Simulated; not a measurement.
A set of 12 reactions (group exchange), with CCSD(T)/CBS values in kJ/mol:

```tsv
reaction	ΔE
`[SiH3]S[SiH2]Cl` + CH₃NH₂ → `NC[SiH2]S[SiH3]` + HCl	107.1
`OCBCl` + `COC` → `COCCO` + `BCl`	19.4
`O[SiH2][SiH2]F` + `CF` → `O[SiH2][SiH2]CF` + H–F	141.3
`C[C](=N)[AlH2]` + `C[SiH](O)S` → `O[SiH]([AlH2])S` + `CC(C)=N`	16.4
`[SiH3]B(Cl)Cl` + `C1[SiH2]SS1` → `[SiH3][SiH]1CSS1` + `ClBCl`	-20.7
`NB(N)Cl` + `C1=CC1` → `NBCl` + `NC1C=C1`	139.7
`[NH2][AlH][C](=O)O[SiH3]` + `[GaH3]` → `[NH2][AlH][GaH2]` + `O=CO[SiH3]`	-22.8
`[SiH3]BCBr` + `[GaH3]` → `[SiH3][BH][GaH2]` + `CBr`	24.2
`BB[SiH2]F` + `CC` → `BBCC` + `F[SiH3]`	-0.4
`CN(C)B[SiH3]` + `C/N=C/S` → `[SiH3]/N=C\S` + `CBN(C)C`	-114.4
`B[O][Ga]([Cl])[O][SiH3]` + `B[CH2][AlH2]` → `B[CH](B)[AlH2]` + `[OH][Ga]([Cl])[O][SiH3]`	71.1
`C=[N][SnH]([CH3])[OH]` + `CC(N)=S` → `[CH3][SnH]([NH2])[OH]` + `C=NC(C)=S`	21.1
```

Calculated with an electronic-structure code (gas phase, PBE0-D4/def2-TZVP geometries, no zero-point term in ΔE). CCSD(T)/CBS is the MP2 limit (def2-TZVPP, def2-QZVPP) plus CCSD(T) − MP2 in def2-TZVPP, frozen cores. This one scheme is used for every species. Double bonds are as drawn, so ΔE can hold a change between cis and trans. DFT in def2-TZVPP. B3LYP here is the variant with VWN-RPA as its local correlation; programs differ in this. def2 core potentials past Kr. For Br, Ga, Sn outer-core shells are correlated without core-valence functions, which leaves a few kJ/mol of doubt a bond. Scalar relativity is left out up to krypton. One conformer a species, not always the lowest. Close contacts that the SMILES don't draw, and that count in the energies: S···Al 2.49 Å in `O[SiH]([AlH2])S`; S···Si 2.66 Å in `C1[SiH2]SS1`; S···Si 2.66 Å in `[SiH3][SiH]1CSS1`; Br···B 2.29 Å in `[SiH3]BCBr`.

(1) Give the mean, mean absolute and largest difference (level minus CCSD(T)/CBS, kJ/mol) for: PBE-D4, B3LYP-D4, ωB97X-V, B2PLYP, PBE, PBE0, B3LYP, HF/def2-TZVPP, CCSD/def2-TZVPP, CCSD(T)/def2-TZVPP, HF/def2-QZVPP, SCS-MP2/def2-QZVPP, MP2/CBS(def2), CCSD/CBS(def2). (Best estimate.)

The largest T1 diagnostic in the set is 0.017, for `C=NC(C)=S` (customary mark 0.02).

CCSD(T)/CBS is a level of theory with its own doubt, and the functionals carry their triple-zeta basis error, so these figures describe this set and don't rank the functionals.

Results:

(1) The program gave:
```
             level  mean  mean absolute  largest
            PBE-D4  -2.9            9.5    -23.0
          B3LYP-D4   2.1            3.8     12.8
           ωB97X-V   1.7            2.6      6.3
            B2PLYP   2.9            3.7     11.7
               PBE  -2.1            8.9    -22.0
              PBE0  -1.0            6.2    -17.2
             B3LYP   3.3            5.1     14.4
     HF/def2-TZVPP   7.6           14.4     44.5
   CCSD/def2-TZVPP   1.1            2.6     11.2
CCSD(T)/def2-TZVPP   0.2            1.9      5.5
     HF/def2-QZVPP   8.0           14.8     44.6
SCS-MP2/def2-QZVPP   2.2            4.8      9.5
     MP2/CBS(def2)   0.8            4.4    -10.7
    CCSD/CBS(def2)   0.9            2.5      5.7
```

Wall times of runs on species here (2 to 15 atoms): PBE-D4/def2-TZVPP single point (47 runs), 0.2 to 7 s each on 2 to 4 threads, plus one NVIDIA H100 GPU for 2 of the runs; B3LYP-D4/def2-TZVPP single point (47 runs), 0.25 to 11 s each on 2 to 4 threads, plus one NVIDIA H100 GPU for 2 of the runs; wB97X-V/def2-TZVPP single point (47 runs), 0.4 to 17 s each on 2 to 4 threads, plus one NVIDIA H100 GPU for 2 of the runs; MP2/def2-QZVPP single point (37 runs), 4.8 to 62 s each on 2 to 4 threads, plus one NVIDIA H100 GPU for 5 of the runs; PBE0-D4/def2-TZVP relaxation (47 runs), 0.65 s to 1.9 min each on 2 to 4 threads, plus one NVIDIA H100 GPU for 5 of the runs; PBE0-D4/def2-TZVP vibrational analysis (36 runs), 1.2 s to 4.8 min each on 2 to 4 threads, plus one NVIDIA H100 GPU for 2 of the runs. They ran on various AMD EPYC, Arm Neoverse and Intel Xeon processors (where recorded). Some hosts and some GPUs were shared, and the program was a development build.
